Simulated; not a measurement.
Gas-phase electronic energies from the program, PBE0-D4/def2-TZVP geometries. CCSD(T)/CBS is the MP2 limit (def2-TZVPP, def2-QZVPP) plus CCSD(T) − MP2 in def2-TZVPP, frozen cores. This one scheme is used for every species. Functionals use def2-TZVPP. For Ge outer-core shells are correlated without core-valence functions, which leaves a few kJ/mol of doubt a bond. Scalar relativity is left out up to krypton. One conformer a species, not always the lowest.

`[CH3][GeH2][C]#N` + CH₃OH → `C[O][GeH2][CH3]` + `C#N`  (ligand exchange at a Ge–C bond)

(1) Is it downhill or uphill in electronic energy at CCSD(T)/CBS, and by how much? (An estimate is asked.)

(2) What do these levels give: PBE-D4, PBE0-D4, ωB97M-V, revPBE, r2SCAN0, BHLYP, HF/def2-SVP, CCSD/def2-SVP, MP2/def2-TZVPP, SCS-MP2/def2-QZVPP, HF/CBS(def2), CCSD/CBS(def2)? (An estimate is asked.)

Largest T1 diagnostic among the species: 0.014.

Results:

(1) Computed: Nearly level: ΔE = +0.8 kJ/mol.

(2) Computed: PBE-D4 3.8, PBE0-D4 6.0, ωB97M-V 2.0, revPBE 8.0, r2SCAN0 3.3, BHLYP 2.0, HF/def2-SVP 1.6, CCSD/def2-SVP -5.4, MP2/def2-TZVPP 2.0, SCS-MP2/def2-QZVPP -0.1, HF/CBS(def2) 0.7, CCSD/CBS(def2) 1.1 kJ/mol.

At CCSD(T), def2-SVP lies −6.6 kJ/mol from the extrapolated value and def2-TZVPP +1.2 kJ/mol. Leaving LDA and LC-ωPBE aside and taking each functional with its dispersion term where it has one, the values, not all of them listed here, spread over 10.5 kJ/mol, from B97M-V to HSE06-D4. LDA lies −3.4 kJ/mol from PBE without D4.

Wall times of runs on species here (3 to 12 atoms): PBE-D4/def2-TZVPP single point (4 runs), 0.35 to 3.8 s each; B97M-V/def2-TZVPP single point (4 runs), 0.85 to 8 s each; CCSD(T)/def2-TZVPP single point (4 runs), 0.6 s to 1.8 min each; PBE0-D4/def2-TZVP vibrational analysis (4 runs), 3.6 s to 4.5 min each. They ran on 2 to 4 threads of Intel Xeon 6975P-C (where recorded). Some hosts were shared with other jobs. The program was a development build.
